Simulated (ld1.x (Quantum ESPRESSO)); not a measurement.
## An all-electron radial function and its pseudo partner (mendelevium)

Columns: radius, all-electron u(r) and pseudo u(r) of the 6p shell (level -27.14 eV) of mendelevium in the configuration [Xe] 4f14 5d10 5f13 6s2 6p6 6d0 7s1.75 7p0; LDA (PZ), scalar-relativistic, RRKJ scheme, ld1.x (Quantum ESPRESSO) 7.5.

```
r (bohr)  all-electron  pseudo
   0.165        0.1069  0.0334
   0.330        0.0344  0.1280
   0.495       -0.4781  0.2678
   0.660       -0.2539  0.4301
   0.825        0.2303  0.5900
   0.990        0.6236  0.7251
   1.155        0.8469  0.8194
   1.320        0.9285  0.8652
   1.485        0.9172  0.8633
   1.650        0.8529  0.8212
   1.815        0.7635  0.7503
   1.980        0.6662  0.6632
   2.145        0.5709  0.5714
   2.310        0.4828  0.4835
   2.475        0.4043  0.4044
   2.640        0.3361  0.3361
   2.805        0.2777  0.2777
   2.970        0.2285  0.2285
   3.135        0.1872  0.1872
   3.300        0.1530  0.1530
   3.465        0.1246  0.1246
   3.630        0.1013  0.1013
   3.795        0.0822  0.0822
   3.960        0.0666  0.0666
   4.125        0.0539  0.0539
   4.290        0.0435  0.0435
```

(1) How many radial nodes do the two functions have?

(2) At about which radius was the pseudo-wave matched?

(3) Is the pseudo-wave norm-conserving?

Results:

(1) The all-electron 6p function has n − l − 1 = 4 (the table is too coarse to show those close to the nucleus); the pseudo-wave has 0, since the states of the same l below it are removed with the core.

(2) 2.60 bohr, where the columns begin to agree (steps of 0.17 bohr).

(3) Yes: the RRKJ scheme keeps the norm inside the radius equal to the all-electron one, which fixes the energy derivative of the logarithmic derivative at the level.

The calculation behind this took 4.2 s of wall time on one thread (processor not recorded).
